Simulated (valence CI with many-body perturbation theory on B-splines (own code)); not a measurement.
Values are calculated unless marked as measured or tabulated.
## Sensitivity of CI+MBPT for Ts CXIII

Method: valence CI with perturbative core correlation (CI+MBPT): three valence electrons over a frozen Dirac-Fock core [He], radial functions for each j: 6 s, 6 p, 5 d, 3 f, 1 g, with the one-electron correlation potential Σ1 (screened to all orders), the two-electron term Σ2, the three-electron term Σ3, Breit, model QED; selected single and double excitations, second order for the rest, scaled by the run's own slope (own B-spline code, finite nucleus).

No measured spectrum was set against this ion. As an estimate, large intervals hold to a few tenths of a per cent, small ones and those within an open d or f shell to about a per cent. The start configuration was taken from a lighter ion of the sequence.

The reference run has the lowest level (2s^2 2p1/2) J=1/2 and an ionisation energy of 60758.3 eV. Its largest variational space holds 3094 state functions.

Levels are named by their leading jj configuration (3d3/2^4 stands for four electrons in 3d with j = 3/2), which in mixed levels can hold well under half, so a name can repeat and another be missing. Letters in brackets count levels of one name in rising energy.

Reference levels: (2s 2p1/2^2) J=1/2 426, (2s^2 2p3/2) J=3/2 14768, (2s 2p1/2 2p3/2) J=3/2 [a] 14976, (2s 2p1/2 2p3/2) J=5/2 15004, (2s 2p1/2 2p3/2) J=3/2 [b] 15173, (2s 2p1/2 2p3/2) J=1/2 15182, (2p1/2^2 2p3/2) J=3/2 15600, (2s 2p3/2^2) J=5/2 29798, (2s 2p3/2^2) J=1/2 30021, (2s 2p3/2^2) J=3/2 30026, (2p1/2 2p3/2^2) J=3/2 30250, (2p1/2 2p3/2^2) J=5/2 30256 eV.

(1) Rank these changes by the mean size of the shift of these levels, smallest first.
A. correlating orbitals by l 3 3 3 2 1 → 0 0 0 0 0
B. Breit term on → off
C. shift of the energy in Σ1 (hartree) 0 → 146.944

Results:

(1) C (100 cm⁻¹), A (27000 cm⁻¹), B (1.1e+06 cm⁻¹).

Cost: 4 timed runs behind this took 1.6 to 4.6 s of wall time each, on one thread of Intel Xeon Platinum 8488C (Sapphire Rapids). The hosts were shared, so the times are rough.
